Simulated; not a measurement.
All-electron atom: As3+ in [Ar] 3d10 4s2. Calculated with a radial shooting solver on a logarithmic mesh with Libxc functionals: Dirac Kohn-Sham, XLYP, spin-unpolarised, spherical densities, point nucleus.

Unscreened Slater integrals over Kohn-Sham orbitals (cm^-1). Large and small components are both included. Empty in this configuration: 4p1/2.

| integral | value |
|---|---|
| F0(4s1/2,4s1/2) | 113180 |
| F0(4s1/2,3d5/2) | 143120 |
| G2(4s1/2,3d5/2) | 14174 |
| F0(4s1/2,3d3/2) | 143230 |
| G2(4s1/2,3d3/2) | 13997 |
| F0(4s1/2,3p3/2) | 144450 |
| G1(4s1/2,3p3/2) | 10049 |
| F0(4s1/2,4p1/2) | 104930 |
| G1(4s1/2,4p1/2) | 70633 |
| F0(3d5/2,3d5/2) | 300030 |
| F2(3d5/2,3d5/2) | 141330 |
| F4(3d5/2,3d5/2) | 88424 |
| F0(3d5/2,3d3/2) | 301030 |
| F2(3d5/2,3d3/2) | 141770 |
| G2(3d5/2,3d3/2) | 141530 |
| G4(3d5/2,3d3/2) | 88557 |
| F0(3d5/2,3p3/2) | 308300 |
| F2(3d5/2,3p3/2) | 146880 |
| G1(3d5/2,3p3/2) | 179080 |
| G3(3d5/2,3p3/2) | 110060 |
| F0(3d5/2,4p1/2) | 126720 |
| G3(3d5/2,4p1/2) | 9390.1 |
| F0(3d3/2,3d3/2) | 302040 |
| F2(3d3/2,3d3/2) | 142220 |
| F0(3d3/2,3p3/2) | 309320 |
| F2(3d3/2,3p3/2) | 147270 |
| G1(3d3/2,3p3/2) | 179300 |
| G3(3d3/2,3p3/2) | 110220 |
| F0(3d3/2,4p1/2) | 126800 |
| G1(3d3/2,4p1/2) | 10388 |
| F0(3p3/2,3p3/2) | 319740 |
| F2(3p3/2,3p3/2) | 159860 |
| F0(3p3/2,4p1/2) | 127680 |
| G2(3p3/2,4p1/2) | 7495.8 |
| F0(4p1/2,4p1/2) | 98456 |

Cost: the run behind this needed 0.11 s of wall time on one thread of Arm Neoverse V2. The host was shared with other jobs.
